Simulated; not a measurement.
Species: selenium atom, Se, charge 0, multiplicity 3.

Wanted: ionisation energy to the quartet, in eV. Conventions: spin-orbit terms left out; open shells spin-unrestricted; non-relativistic; each state is the SCF solution reached for its charge and spin; six Cartesian d functions in 6-31G* and its kin unless marked 5d.

```csv
species,coefficient,"E at HF/6-31G*, Eh","E at PBE/def2-TZVPD, Eh"
"charge 1, quartet",+1,-2399.21388,-2400.76982
"charge 0, triplet",-1,-2399.52678,-2401.12538
```

Measured values: NIST ASD by pymatgen's periodic table; they hold spin-orbit and core effects.  Value to compare with, the measured value: 9.75 eV. 1 Eh = 27.2114 eV.

Question: Compute it at each level from the table, and compare with the measured value.

Answer: 
- HF/6-31G*: the sum of coefficient times E is 0.31290 Eh, or 8.514 eV. Result: 8.51 eV. Its error against the measured value is -1.24 eV.
- PBE/def2-TZVPD: the sum of coefficient times E is 0.35556 Eh, or 9.675 eV. Result: 9.68 eV. Its error against the measured value is -0.07 eV.

The program is a first-principles code.
